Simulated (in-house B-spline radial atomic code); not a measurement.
The outermost shell (largest non-relativistic mean radius) with and without relativity; Dirac values are averaged over j. Computed with a B-spline radial code for spherical atoms: non-relativistic Hartree-Fock and Dirac-Hartree-Fock, averages of the configuration (point nuclei without relativity, finite nuclei with it).

```
 ion           configuration  outermost shell  radius non-relativistic (bohr)  radius Dirac (bohr)  radius change (%)  level non-relativistic (eV)  level Dirac (eV)  spin-orbit splitting (eV)
 K3+            [Ne] 3s2 3p4               3p                          1.3018               1.3004           -0.10428                      -62.507           -62.522                    0.33555
Rb3+       [Ar] 3d10 4s2 4p4               4p                          1.5908               1.5824           -0.52878                      -52.944           -53.098                      1.099
Cs3+       [Kr] 4d10 5s2 5p4               5p                          1.9527                1.929            -1.2144                      -44.346           -44.694                     2.0451
Fr3+  [Xe] 4f14 5d10 6s2 6p4               6p                          2.1525                2.076             -3.556                      -40.731           -41.898                     5.8209
```

Cost: 8 timed runs behind this needed 0.03 to 1.8 s of wall time each (median 0.51 s), on one thread (processor not recorded).
